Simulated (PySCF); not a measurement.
Ligands exchanged one at a time, Ga N(CH3)2-I. Isolated molecules, 0 K electronic values unless said otherwise. One relaxed conformer stands for each flexible species; it need not be the lowest. Strings in code marks are SMILES.

Level of theory: PBE0-D3(BJ)/def2-TZVP // PBE0-D3(BJ)/def2-SVP (PySCF 2.14.0). All candidates: neutral, multiplicity 1. Excitations are Tamm–Dancoff values on a coarser integration grid. The basis has no diffuse functions, so Rydberg states are missing or too high.

| Quantity | Result |
|---|---|
| HOMO–LUMO gap | 6.19 eV |
| S1 excitation (TDA) | 4.85 eV |
| HOMO | -5.78 eV |

Question: Say which member has these values.
A) `[I][Ga]([I])[I]`
B) `C[N](C)[Ga]([I])[I]` (C–N–Ga–I torsion 0°)
C) `C[N](C)[Ga]([N](C)C)[N](C)C`

Answer: C, `C[N](C)[Ga]([N](C)C)[N](C)C`. The others give `C[N](C)[Ga]([I])[I]` (C–N–Ga–I torsion 0°): 5.17 eV, 3.99 eV, -6.75 eV; `[I][Ga]([I])[I]`: 5.22 eV, 4.08 eV, -7.78 eV
